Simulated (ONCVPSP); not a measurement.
## Debugging a pseudopotential input (gold, ONCVPSP 4.0.1)

Command:

```bash
oncvpspr.x < Au.dat > Au.out
```

Input:

```
# ATOM AND REFERENCE CONFIGURATION
# atsym  z   nc   nv     iexc    psfile
  Au 79.00    9    6        4      upf
#
#   n    l    f
    1    0    2.00
    2    0    2.00
    2    1    6.00
    3    0    2.00
    3    1    6.00
    3    2   10.00
    4    0    2.00
    4    1    6.00
    4    2   10.00
    4    3   14.00
    5    0    2.00
    5    1    6.00
    5    2   10.00
    6    0    0.50
    6    1    0.50
#
# PSEUDOPOTENTIAL AND OPTIMIZATION
# lmax
    3
#
#   l,   rc,      ep,       ncon, nbas, qcut
    0    1.50    0.00    4    9    7.10
    1    1.60    0.00    4    7    8.30
    2    2.10    0.00    5   10    8.90
    3    0.75    0.00    3    8   27.50
#
# LOCAL POTENTIAL
# lloc, lpopt,  rc(5),   dvloc0
    4    5    0.70    3.00
#
# VANDERBILT-KLEINMAN-BYLANDER PROJECTORs
# l, nproj, debl
    0    0    1.60
    1    2    1.60
    2    2    2.00
    3    2    2.60
#
# MODEL CORE CHARGE
# icmod, fcfact, rcfact
    0    0.00    0.00
#
# LOG DERIVATIVE ANALYSIS
# epsh1, epsh2, depsh
   -6.00    5.00    0.04
#
# OUTPUT GRID
# rlmax, drl
    6.00    0.01
#
# TEST CONFIGURATIONS
# ncnf
    4
# nvcnf
#   n    l    f
    6
    4    3   14.00
    5    0    2.00
    5    1    6.00
    5    2   10.00
    6    0    1.00
    6    1    0.00
#
    6
    4    3   14.00
    5    0    2.00
    5    1    6.00
    5    2   10.00
    6    0    0.00
    6    1    0.00
#
    6
    4    3   14.00
    5    0    2.00
    5    1    6.00
    5    2    9.00
    6    0    0.00
    6    1    0.00
#
    6
    4    3   14.00
    5    0    2.00
    5    1    6.00
    5    2   10.00
    6    0    0.50
    6    1    0.00
#
```

Output:

```
ONCVPSP  (Optimized Norm-Conservinng Vanderbilt PSeudopotential)
relativistic version 4.0.1

#   n    l    f        energy (Ha)
    1    0    2.00    -2.9641141D+03
    2    0    2.00    -5.2258408D+02
    2    1    6.00    -4.3357588D+02    -5.0104449D+02
    3    0    2.00    -1.2336045D+02
    3    1    6.00    -9.8806110D+01    -1.1369477D+02
    3    2   10.00    -7.9596183D+01    -8.2795332D+01
    4    0    2.00    -2.6806858D+01
    4    1    6.00    -1.9116819D+01    -2.2687032D+01
    4    2   10.00    -1.1721683D+01    -1.2386423D+01
    4    3   14.00    -2.9524492D+00    -3.0924956D+00
    5    0    2.00    -4.0150798D+00
    5    1    6.00    -2.0767284D+00    -2.6817619D+00
    5    2   10.00    -2.7284368D-01    -3.2939701D-01
    6    0    0.50    -2.4350387D-01
    6    1    0.50    -4.5442720D-02    -6.5787480D-02

Reference configufation results
  iterations    27
  all-electron total energy (Ha)   -1.90480035D+04

Begin loop to  construct optimized pseudo wave functions
and semi-local pseudopoentials for all angular momenta
qroots: ERROR - failed to find nroot roots
```

This input was made by a single change from one that runs to its end. What was changed?

The change: nproj of l = 0 set to 0. The program stops during the generation: "qroots: ERROR - failed to find nroot roots".

Time and hardware: of two timed runs behind this (1 unconverged or failed), the shorter lasted 0.32 s of wall time and the longer 14 s, on one thread (processor not recorded).
